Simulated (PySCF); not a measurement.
PySCF input file for BH₂O₂, SMILES [B](O)O, multiplicity 2, PBE/def2-TZVPD. Geometry optimised at r2SCAN-D4/def2-TZVP. The isomer is the one that the SMILES or the coordinates give; other isomers of the formula were not compared. The values are those of a single conformer.

```python
import numpy as np
from pyscf import gto, scf, dft, lo
from pyscf.data import radii
from pyscf.prop.polarizability import uks as pol

mol = gto.M(
    atom='''
    O     0.00000000    1.22104812    0.04112572
    B     0.00000000    0.00000000   -0.53645941
    O     0.00000000   -1.22104812    0.04112572
    H     0.00000000    1.23223643    1.01214277
    H     0.00000000   -1.23223644    1.01214276
    ''',
    basis='def2-TZVPD',
    charge=0,
    spin=1,
    max_memory=1600,
    verbose=4,
)
mf = dft.UKS(mol, xc='pbe').density_fit(auxbasis='def2-universal-jkfit')
mf.grids.level = 3
mf.conv_tol = 1e-10
mf.max_cycle = 100
mf.kernel()
fine, coarse = mf.grids, dft.Grids(mol).set(level=1).build(with_non0tab=True)
for _ in range(3):  # follow internal instabilities
    mf.grids = coarse
    mo, _, stable, _ = mf.stability(return_status=True, nroots=4)
    mf.grids = fine
    if stable:
        break
    mf.kernel(mf.make_rdm1(mo, mf.mo_occ))
mf.analyze()

# [left out here: the lines that compute and print the populations, bond orders and multipoles]
```

It prints:

```
PySCF version 2.14.0

[INPUT] verbose = 4
[INPUT] num. atoms = 5
[INPUT] num. electrons = 23
[INPUT] charge = 0
[INPUT] spin (= nelec alpha-beta = 2S) = 1
[INPUT] symmetry False subgroup None
[INPUT] Mole.unit = angstrom
[INPUT] Symbol           X                Y                Z      unit          X                Y                Z       unit  Magmom
[INPUT]  1 O      0.000000000000   1.221048120000   0.041125720000 AA    0.000000000000   2.307446531715   0.077716347476 Bohr   0.0
[INPUT]  2 B      0.000000000000   0.000000000000  -0.536459410000 AA    0.000000000000   0.000000000000  -1.013761361846 Bohr   0.0
[INPUT]  3 O      0.000000000000  -1.221048120000   0.041125720000 AA    0.000000000000  -2.307446531715   0.077716347476 Bohr   0.0
[INPUT]  4 H      0.000000000000   1.232236430000   1.012142770000 AA    0.000000000000   2.328589373412   1.912672634259 Bohr   0.0
[INPUT]  5 H      0.000000000000  -1.232236440000   1.012142760000 AA    0.000000000000  -2.328589392309   1.912672615361 Bohr   0.0

nuclear repulsion = 60.0256778659613
number of shells = 51
number of NR pGTOs = 184
number of NR cGTOs = 135
basis = def2-TZVPD
ecp = {}


[settings echo left out]
init E= -176.671934535438
  alpha nocc = 12  HOMO = -0.174877190228756  LUMO = -0.0530397492294919
  beta  nocc = 11  HOMO = -0.420645239076137  LUMO = -0.174877190228749

WARN: HOMO -0.174877190228756 >= LUMO -0.174877190228749

cycle= 1 E= -176.222881396372  delta_E= 0.449  |g|= 0.717  |ddm|= 1.29
  alpha nocc = 12  HOMO = -0.13196338801398  LUMO = 0.0111672061478367
  beta  nocc = 11  HOMO = -0.12975774561851  LUMO = -0.0736420638017918
  HOMO = -0.129757745619  LUMO = -0.0736420638018  gap/eV = 1.52699
cycle= 2 E= -175.623040046225  delta_E=  0.6  |g|= 1.44  |ddm|= 1.66
  alpha nocc = 12  HOMO = -0.178992003253292  LUMO = -0.0208652484866469
  beta  nocc = 11  HOMO = -0.316715685851581  LUMO = -0.0994368338909482
  HOMO = -0.178992003253  LUMO = -0.0994368338909  gap/eV = 2.16481
[...]
spin_pop of  0 O 4dx2-y2    0.00007
spin_pop of  0 O 5dxy      0.00001
spin_pop of  0 O 5dyz      0.00001
spin_pop of  0 O 5dz^2     0.00010
spin_pop of  0 O 5dxz     -0.00003
spin_pop of  0 O 5dx2-y2    0.00008
spin_pop of  0 O 4f-3      0.00001
spin_pop of  0 O 4f-2      0.00000
spin_pop of  0 O 4f-1     -0.00000
spin_pop of  0 O 4f+0      0.00003
spin_pop of  0 O 4f+1      0.00000
spin_pop of  0 O 4f+2      0.00001
spin_pop of  0 O 4f+3     -0.00000
spin_pop of  1 B 1s        0.00011
spin_pop of  1 B 2s        0.34901
spin_pop of  1 B 3s        0.00469
spin_pop of  1 B 4s        0.00014
spin_pop of  1 B 5s        0.00029
spin_pop of  1 B 6s        0.00107
spin_pop of  1 B 2px       0.03045
spin_pop of  1 B 2py       0.00799
spin_pop of  1 B 2pz       0.46151
spin_pop of  1 B 3px       0.00015
spin_pop of  1 B 3py       0.00022
spin_pop of  1 B 3pz       0.00055
spin_pop of  1 B 4px      -0.00003
spin_pop of  1 B 4py      -0.00009
spin_pop of  1 B 4pz       0.00013
spin_pop of  1 B 3dxy      0.00024
spin_pop of  1 B 3dyz     -0.00041
spin_pop of  1 B 3dz^2     0.00058
spin_pop of  1 B 3dxz     -0.00102
spin_pop of  1 B 3dx2-y2    0.00168
spin_pop of  1 B 4dxy      0.00000
spin_pop of  1 B 4dyz      0.00005
spin_pop of  1 B 4dz^2     0.00005
spin_pop of  1 B 4dxz      0.00001
spin_pop of  1 B 4dx2-y2    0.00027
spin_pop of  1 B 5dxy      0.00001
spin_pop of  1 B 5dyz      0.00000
spin_pop of  1 B 5dz^2     0.00098
spin_pop of  1 B 5dxz     -0.00000
spin_pop of  1 B 5dx2-y2    0.00094
spin_pop of  1 B 4f-3     -0.00000
spin_pop of  1 B 4f-2     -0.00002
spin_pop of  1 B 4f-1     -0.00006
spin_pop of  1 B 4f+0      0.00003
spin_pop of  1 B 4f+1      0.00003
spin_pop of  1 B 4f+2      0.00007
spin_pop of  1 B 4f+3     -0.00001
spin_pop of  2 O 1s        0.00000
spin_pop of  2 O 2s        0.02198
spin_pop of  2 O 3s        0.00012
spin_pop of  2 O 4s        0.00140
spin_pop of  2 O 5s        0.00208
spin_pop of  2 O 6s        0.00066
spin_pop of  2 O 2px      -0.01485
spin_pop of  2 O 2py      -0.00302
spin_pop of  2 O 2pz      -0.00774
spin_pop of  2 O 3px       0.00008
spin_pop of  2 O 3py       0.00049
spin_pop of  2 O 3pz       0.00038
spin_pop of  2 O 4px      -0.00003
spin_pop of  2 O 4py       0.00020
spin_pop of  2 O 4pz       0.00000
spin_pop of  2 O 5px      -0.00001
spin_pop of  2 O 5py      -0.00002
spin_pop of  2 O 5pz       0.00005
spin_pop of  2 O 3dxy     -0.00004
spin_pop of  2 O 3dyz      0.00001
spin_pop of  2 O 3dz^2    -0.00003
spin_pop of  2 O 3dxz     -0.00004
spin_pop of  2 O 3dx2-y2    0.00016
spin_pop of  2 O 4dxy     -0.00001
spin_pop of  2 O 4dyz      0.00010
spin_pop of  2 O 4dz^2     0.00001
spin_pop of  2 O 4dxz     -0.00002
spin_pop of  2 O 4dx2-y2    0.00007
spin_pop of  2 O 5dxy      0.00001
spin_pop of  2 O 5dyz      0.00001
spin_pop of  2 O 5dz^2     0.00010
spin_pop of  2 O 5dxz     -0.00003
spin_pop of  2 O 5dx2-y2    0.00008
spin_pop of  2 O 4f-3      0.00001
spin_pop of  2 O 4f-2      0.00000
spin_pop of  2 O 4f-1     -0.00000
spin_pop of  2 O 4f+0      0.00003
spin_pop of  2 O 4f+1      0.00000
spin_pop of  2 O 4f+2      0.00001
spin_pop of  2 O 4f+3     -0.00000
spin_pop of  3 H 1s        0.06478
spin_pop of  3 H 2s        0.00160
spin_pop of  3 H 3s        0.00027
spin_pop of  3 H 2px      -0.00001
spin_pop of  3 H 2py       0.00015
spin_pop of  3 H 2pz       0.00019
spin_pop of  3 H 3px       0.00004
spin_pop of  3 H 3py       0.00026
spin_pop of  3 H 3pz       0.00070
spin_pop of  4 H 1s        0.06478
spin_pop of  4 H 2s        0.00160
spin_pop of  4 H 3s        0.00027
spin_pop of  4 H 2px      -0.00001
spin_pop of  4 H 2py       0.00015
spin_pop of  4 H 2pz       0.00019
spin_pop of  4 H 3px       0.00004
spin_pop of  4 H 3py       0.00026
spin_pop of  4 H 3pz       0.00070
 ** Mulliken Spin Density (per atom)  **
spin density of  0 O =      0.00223
spin density of  1 B =      0.85959
spin density of  2 O =      0.00223
spin density of  3 H =      0.06798
spin density of  4 H =      0.06798
 ** Mulliken pop alpha/beta on meta-lowdin orthogonal AOs **
 ** Mulliken pop       alpha | beta **
pop of  0 O 1s        0.99997 | 0.99996
pop of  0 O 2s        0.79784 | 0.77586
pop of  0 O 3s        0.00139 | 0.00127
pop of  0 O 4s        0.00188 | 0.00048
pop of  0 O 5s        0.00216 | 0.00008
pop of  0 O 6s        0.00074 | 0.00008
pop of  0 O 2px       0.87014 | 0.88499
pop of  0 O 2py       0.85376 | 0.85677
pop of  0 O 2pz       0.69874 | 0.70648
pop of  0 O 3px       0.00083 | 0.00075
pop of  0 O 3py       0.00153 | 0.00104
pop of  0 O 3pz       0.00246 | 0.00208
pop of  0 O 4px       0.00024 | 0.00027
pop of  0 O 4py       0.00034 | 0.00014
pop of  0 O 4pz       0.00030 | 0.00030
pop of  0 O 5px       0.00021 | 0.00023
pop of  0 O 5py       0.00028 | 0.00030
pop of  0 O 5pz       0.00026 | 0.00021
pop of  0 O 3dxy      0.00086 | 0.00090
pop of  0 O 3dyz      0.00132 | 0.00131
pop of  0 O 3dz^2     0.00157 | 0.00160
pop of  0 O 3dxz      0.00035 | 0.00039
pop of  0 O 3dx2-y2    0.00201 | 0.00184
pop of  0 O 4dxy      0.00002 | 0.00003
pop of  0 O 4dyz      0.00036 | 0.00026
pop of  0 O 4dz^2     0.00017 | 0.00015
pop of  0 O 4dxz      0.00027 | 0.00028
pop of  0 O 4dx2-y2    0.00045 | 0.00037
pop of  0 O 5dxy      0.00014 | 0.00013
pop of  0 O 5dyz      0.00007 | 0.00006
pop of  0 O 5dz^2     0.00040 | 0.00030
pop of  0 O 5dxz      0.00022 | 0.00026
pop of  0 O 5dx2-y2    0.00012 | 0.00004
pop of  0 O 4f-3      0.00010 | 0.00009
pop of  0 O 4f-2      0.00003 | 0.00003
pop of  0 O 4f-1      0.00004 | 0.00004
pop of  0 O 4f+0      0.00035 | 0.00032
pop of  0 O 4f+1      0.00004 | 0.00004
pop of  0 O 4f+2      0.00013 | 0.00012
pop of  0 O 4f+3      0.00004 | 0.00004
pop of  1 B 1s        0.99983 | 0.99972
pop of  1 B 2s        0.59843 | 0.24942
pop of  1 B 3s        0.00623 | 0.00155
pop of  1 B 4s        0.00044 | 0.00031
pop of  1 B 5s        0.00090 | 0.00062
pop of  1 B 6s        0.00108 | 0.00002
pop of  1 B 2px       0.24535 | 0.21491
pop of  1 B 2py       0.29977 | 0.29178
pop of  1 B 2pz       0.58672 | 0.12521
pop of  1 B 3px       0.00201 | 0.00187
pop of  1 B 3py       0.00789 | 0.00766
pop of  1 B 3pz       0.00319 | 0.00264
pop of  1 B 4px       0.00002 | 0.00005
pop of  1 B 4py       0.00214 | 0.00224
pop of  1 B 4pz       0.00050 | 0.00037
pop of  1 B 3dxy      0.00250 | 0.00226
pop of  1 B 3dyz      0.00149 | 0.00190
pop of  1 B 3dz^2     0.00225 | 0.00167
pop of  1 B 3dxz      0.00084 | 0.00186
pop of  1 B 3dx2-y2    0.00221 | 0.00054
pop of  1 B 4dxy      0.00004 | 0.00004
pop of  1 B 4dyz      0.00030 | 0.00025
pop of  1 B 4dz^2     0.00024 | 0.00020
pop of  1 B 4dxz      0.00001 | 0.00001
pop of  1 B 4dx2-y2    0.00047 | 0.00019
pop of  1 B 5dxy      0.00011 | 0.00010
pop of  1 B 5dyz      0.00121 | 0.00121
pop of  1 B 5dz^2     0.00105 | 0.00007
pop of  1 B 5dxz      0.00002 | 0.00003
pop of  1 B 5dx2-y2    0.00111 | 0.00017
pop of  1 B 4f-3      0.00018 | 0.00018
pop of  1 B 4f-2      0.00001 | 0.00003
pop of  1 B 4f-1      0.00007 | 0.00013
pop of  1 B 4f+0      0.00009 | 0.00006
pop of  1 B 4f+1      0.00005 | 0.00001
pop of  1 B 4f+2      0.00036 | 0.00029
pop of  1 B 4f+3      0.00009 | 0.00011
pop of  2 O 1s        0.99997 | 0.99996
pop of  2 O 2s        0.79784 | 0.77586
pop of  2 O 3s        0.00139 | 0.00127
pop of  2 O 4s        0.00188 | 0.00048
pop of  2 O 5s        0.00216 | 0.00008
pop of  2 O 6s        0.00074 | 0.00008
pop of  2 O 2px       0.87014 | 0.88499
pop of  2 O 2py       0.85376 | 0.85677
pop of  2 O 2pz       0.69874 | 0.70648
pop of  2 O 3px       0.00083 | 0.00075
pop of  2 O 3py       0.00153 | 0.00104
pop of  2 O 3pz       0.00246 | 0.00208
pop of  2 O 4px       0.00024 | 0.00027
pop of  2 O 4py       0.00034 | 0.00014
pop of  2 O 4pz       0.00030 | 0.00030
pop of  2 O 5px       0.00021 | 0.00023
pop of  2 O 5py       0.00028 | 0.00030
pop of  2 O 5pz       0.00026 | 0.00021
pop of  2 O 3dxy      0.00086 | 0.00090
pop of  2 O 3dyz      0.00132 | 0.00131
pop of  2 O 3dz^2     0.00157 | 0.00160
pop of  2 O 3dxz      0.00035 | 0.00039
pop of  2 O 3dx2-y2    0.00201 | 0.00184
pop of  2 O 4dxy      0.00002 | 0.00003
pop of  2 O 4dyz      0.00036 | 0.00026
pop of  2 O 4dz^2     0.00017 | 0.00015
pop of  2 O 4dxz      0.00027 | 0.00028
pop of  2 O 4dx2-y2    0.00045 | 0.00037
pop of  2 O 5dxy      0.00014 | 0.00013
pop of  2 O 5dyz      0.00007 | 0.00006
pop of  2 O 5dz^2     0.00040 | 0.00030
pop of  2 O 5dxz      0.00022 | 0.00026
pop of  2 O 5dx2-y2    0.00012 | 0.00004
pop of  2 O 4f-3      0.00010 | 0.00009
pop of  2 O 4f-2      0.00003 | 0.00003
pop of  2 O 4f-1      0.00004 | 0.00004
pop of  2 O 4f+0      0.00035 | 0.00032
pop of  2 O 4f+1      0.00004 | 0.00004
pop of  2 O 4f+2      0.00013 | 0.00012
pop of  2 O 4f+3      0.00004 | 0.00004
pop of  3 H 1s        0.36122 | 0.29644
pop of  3 H 2s        0.00454 | 0.00294
pop of  3 H 3s        0.00311 | 0.00284
pop of  3 H 2px       0.00097 | 0.00098
pop of  3 H 2py       0.00108 | 0.00093
pop of  3 H 2pz       0.00085 | 0.00065
pop of  3 H 3px       0.00011 | 0.00007
pop of  3 H 3py       0.00055 | 0.00029
pop of  3 H 3pz       0.00087 | 0.00017
pop of  4 H 1s        0.36122 | 0.29644
pop of  4 H 2s        0.00454 | 0.00294
pop of  4 H 3s        0.00311 | 0.00284
pop of  4 H 2px       0.00097 | 0.00098
pop of  4 H 2py       0.00108 | 0.00093
pop of  4 H 2pz       0.00085 | 0.00065
pop of  4 H 3px       0.00011 | 0.00007
pop of  4 H 3py       0.00055 | 0.00029
pop of  4 H 3pz       0.00087 | 0.00017
In total            12.00000 | 11.00000
 [note: PySCF takes these on meta-Lowdin orbitals]
 ** Mulliken atomic charges   ( Nelec_alpha | Nelec_beta ) **
charge of  0O =     -0.48197  (     4.24210      4.23987 )
charge of  1B =      0.32111  (     2.76924      1.90965 )
charge of  2O =     -0.48197  (     4.24210      4.23987 )
charge of  3H =      0.32142  (     0.37328      0.30530 )
charge of  4H =      0.32142  (     0.37328      0.30530 )
Dipole moment(X, Y, Z, Debye): -0.00000, -0.00000,  2.93449
Mulliken charges [-0.3117  0.1489 -0.3117  0.2372  0.2372] spin [-0.0539  0.9451 -0.0539  0.0813  0.0813]
lowdin charges [ 0.1288 -0.4401  0.1288  0.0913  0.0913] spin [0.1285 0.6781 0.1285 0.0325 0.0325]
meta_lowdin charges [-0.482   0.3211 -0.482   0.3214  0.3214] spin [0.0022 0.8596 0.0022 0.068  0.068 ]
bond order O1-B2: Mayer 1.215, Wiberg (Lowdin) 2.166
bond order O1-O3: Mayer 0.064, Wiberg (Lowdin) 0.422
bond order B2-O3: Mayer 1.215, Wiberg (Lowdin) 2.166
bond order O1-H4: Mayer 0.865, Wiberg (Lowdin) 1.106
bond order B2-H4: Mayer 0.117, Wiberg (Lowdin) 0.239
bond order B2-H5: Mayer 0.117, Wiberg (Lowdin) 0.239
bond order O3-H5: Mayer 0.865, Wiberg (Lowdin) 1.106
dipole / D [-0.     -0.      2.9345] traceless quadrupole (Buckingham) / D A [[-0.2618 -0.      0.    ]
 [-0.     -3.6639  0.    ]
 [ 0.      0.      3.9257]]
ESP charges [-0.4893  0.2253 -0.4893  0.3767  0.3767]
Isotropic polarizability 33.0773834294
Polarizability anisotropy 12.5694273673
```

The run converged.
